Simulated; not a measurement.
The numbers below are computed, except where a source is named.
Orbital eigenvalues (eV) of the francium ion Fr2+, [Hg] 6p5, at several levels of relativity; Dirac values are averaged over j with weights 2j + 1. Spin-unpolarised spherical Kohn-Sham, PBE, point nucleus unless stated (finite: rms radius 5.6951 fm), a radial shooting solver on a logarithmic mesh with Libxc functionals. A level marked "c x" has the speed of light scaled by that factor and shares open shells by 2j + 1; other Dirac levels either fill j = l - 1/2 first or share by 2j + 1.

shell,non-rel.,scalar-rel.,"scalar-rel., finite nucleus","Dirac, c x 10","change of magnitude, last against first (%)"
3d,-3038.3,-3020.1,-3020.2,-3038.2,-0.01
4s,-911.04,-1123.6,-1122.5,-912.63,+0.17
4p,-795.85,-858.34,-858.40,-796.44,+0.07
4d,-582.06,-571.64,-571.69,-581.96,-0.02
4f,-288.71,-260.44,-260.48,-288.44,-0.10
5s,-192.73,-237.98,-237.73,-193.06,+0.17
5p,-150.81,-159.72,-159.74,-150.90,+0.06
5d,-79.555,-73.717,-73.730,-79.500,-0.07
6s,-37.158,-43.865,-43.823,-37.205,+0.13
6p,-26.499,-26.814,-26.818,-26.503,+0.01
7s (empty),-10.945,-12.151,-12.144,-10.954,+0.08
5f (empty),-9.7010,-6.9833,-6.9859,-9.6691,-0.33

Timing: 4 timed runs behind this took 0.18 to 0.26 s of wall time each, on one thread (processor not recorded).
